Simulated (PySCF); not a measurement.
## NMR parameters of Ti(OH)4

Ti(OH)4, H4O4Ti, point group S4.

Bonds: Ti1-O2 1.788 Å, Ti1-O4 1.788 Å, Ti1-O6 1.788 Å, Ti1-O8 1.787 Å. O2 carries H3; O4 carries H5; O6 carries H7; O8 carries H9.

GIAO calculations in PySCF 2.14 on the PBE0-D3(BJ)/def2-SVP structure: isolated species, non-relativistic, equivalent atoms averaged; basis pcSseg-1 (pcSseg-2 on Ti).

Q: Give the isotropic shieldings (ppm) with B3LYP, PBE, PBE0.

A: 
| atoms | environment | B3LYP | PBE | PBE0 |
| --- | --- | --- | --- | --- |
| Ti1 | Ti bonded to 4 O | -178 | -250 | -140 |
| O2/O4/O6/O8 | oxygen bonded to Ti, H | 15.9 | 17.3 | 24.6 |
| H3/H5/H7/H9 | hydrogen on an oxygen bonded to Ti | 24.48 | 24.11 | 24.49 |
| HOMO–LUMO gap (eV) | – | 7.42 | 5.31 | 8.02 |

Q: And the chemical shifts, against references computed in the same way?

A: 
```
      atoms  nucleus, reference  B3LYP    PBE   PBE0
        Ti1         49Ti, TiCl4   -823   -737   -801
O2/O4/O6/O8            17O, H2O  318.2  317.3  310.0
H3/H5/H7/H9             1H, TMS   6.90   7.08   6.78
```

Q: Which part of the shielding of Ti1 depends on the functional?

A: Diamagnetic: B3LYP 1610, PBE 1612, PBE0 1610 ppm; paramagnetic: B3LYP -1789, PBE -1862, PBE0 -1749 ppm. The diamagnetic part, set mainly by inner electrons, hardly moves; the paramagnetic part goes with low-lying magnetically allowed excitations and carries the spread.

Q: What couplings does PBE/pcJ-1 (pcSseg-1 on Ti) give?

A: 1J(O2,H3) = -73.4 Hz (averaged over equivalent pairs; isotopes 17O, 1H).

Unscaled 17O shifts of doubly bonded oxygen tend to come out too high, by tens of ppm or more. Experimental scales use liquid or dissolved standards, which lie at an offset from isolated H2O (liquid H2O: subtract about 36 ppm).

Wall-clock times with 9 atoms in the input: B3LYP/pcSseg-1 Ti:pcSseg-2 NMR shielding, 27 s; PBE/pcSseg-1 Ti:pcSseg-2 NMR shielding, 45 s; PBE0/pcSseg-1 Ti:pcSseg-2 NMR shielding, 51 s; PBE/pcJ-1 Ti:pcSseg-1 indirect spin-spin coupling, 57 s. They ran on one thread of AMD EPYC. This isn't a like-for-like benchmark. The hosts were shared, so the times are rough.
